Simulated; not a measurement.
Results of a calculation; reference values are marked as such.
Cm+, 95 electrons, occupied as [Rn] 5f6.5 7s2 7p0.5 (fractional occupations, a model configuration). Code: a radial shooting solver on a logarithmic mesh with Libxc functionals. Model: scalar-relativistic Kohn-Sham, PBE, spin-unpolarised, spherical densities, finite nucleus; Fermi nuclear charge, rms radius 5.8153 fm.

Normalised radial functions P(r) = r R(r), r in bohr:

r              6p       5f       7s
0.001003   0.0027   0.0000   0.0287
0.001393   0.0045   0.0000   0.0345
0.001918   0.0074   0.0000   0.0406
0.002663   0.0123   0.0000   0.0464
0.003667   0.0201   0.0000   0.0506
0.005091   0.0327   0.0000   0.0514
0.007011   0.0514   0.0000   0.0461
0.009733   0.0789   0.0002   0.0314
0.0134     0.1136   0.0005   0.0059
0.01861    0.1515   0.0016  -0.0298
0.02562    0.1748   0.0046  -0.0637
0.03557    0.1551   0.0133  -0.0759
0.04938    0.0595   0.0359  -0.0409
0.068     -0.1001   0.0860   0.0381
0.09439   -0.2329   0.1851   0.1048
0.13      -0.1692   0.3314   0.0641
0.1805     0.1271   0.4775  -0.0828
0.2485     0.3361   0.4852  -0.1426
0.345      0.0843   0.2157   0.0310
0.4751    -0.3979  -0.2909   0.2080
0.6595    -0.3938  -0.7974   0.0541
0.9082     0.2545  -0.9894  -0.2639
1.261      0.8554  -0.8410  -0.2622
1.736      0.8554  -0.5420   0.1400
2.41       0.4694  -0.2634   0.5545
3.346      0.1479  -0.0958   0.6233
4.608      0.0255  -0.0248   0.3907
6.396      0.0018  -0.0036   0.1329
8.809      0.0000  -0.0003   0.0231
12.23      0.0000  0.0000   0.0015

6p: eigenvalue -36.486 eV, 4 radial nodes at r = 0.0562, 0.159, 0.364, 0.816 bohr, <r> = 1.65 bohr, 90 % of the charge inside 2.37 bohr. 5f: eigenvalue -18.157 eV, 1 radial node at r = 0.400 bohr, <r> = 1.19 bohr, 90 % of the charge inside 1.88 bohr. 7s: eigenvalue -11.624 eV, 6 radial nodes at r = 0.0142, 0.0590, 0.152, 0.331, 0.695, 1.58 bohr, <r> = 3.37 bohr, 90 % of the charge inside 4.83 bohr.

The calculation behind this took 0.3 s (wall time) on one thread (processor not recorded).
